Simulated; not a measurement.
One change: `FB(Cl)CCl` becomes `CCB(F)Cl`.

PBE0-D4/def2-TZVP geometries, multiplicity 1. Each molecule was computed in one conformer, which needn't be the lowest.

| property | `FB(Cl)CCl` |
| --- | --- |
| LUMO energy (PBE/def2-TZVPP) / eV | -2.34 |
| HOMO energy (ωB97M-V/def2-TZVPP) / eV | -10.90 |
| HOMO–LUMO gap (PBE0/def2-TZVPP) / eV | 7.29 |
| HOMO–LUMO gap (ωB97M-V/def2-TZVPP) / eV | 11.66 |
| LUMO energy (PBE0/def2-TZVPP) / eV | -1.35 |
| LUMO energy (ωB97M-V/def2-TZVPP) / eV | 0.75 |

(1) Give the same properties after the change, and the shifts. (Best estimate.)

Answers

(1) The calculation gave: 
```csv
property,`CCB(F)Cl`,shift
LUMO energy (PBE/def2-TZVPP) / eV,-1.46,0.88
HOMO energy (ωB97M-V/def2-TZVPP) / eV,-11.27,-0.37
HOMO–LUMO gap (PBE0/def2-TZVPP) / eV,8.55,1.26
HOMO–LUMO gap (ωB97M-V/def2-TZVPP) / eV,12.93,1.27
LUMO energy (PBE0/def2-TZVPP) / eV,-0.43,0.92
LUMO energy (ωB97M-V/def2-TZVPP) / eV,1.66,0.91
```

With PBE0 the HOMO falls by 0.35 eV and the LUMO rises by 0.92 eV, so the gap widens by about 1.27 eV. PBE moves the HOMO by -0.34 eV and ωB97M-V by -0.37 eV. The zero-point energy changes by 96.0 kJ/mol with +9 modes.

Positive LUMOs are unbound, so they and the gaps depend on the basis.

Wall-clock times of runs on species here (7 to 10 atoms): PBE0-D4/def2-TZVPP single point (2 runs), 1.9 to 8.1 s each; PBE0-D4/def2-TZVP vibrational analysis (2 runs), 88 s to 2.5 min each. They ran on 2 to 4 threads of Arm Neoverse V1 or Arm Neoverse V2. The hosts were shared, so the times are rough. The program was a development build.
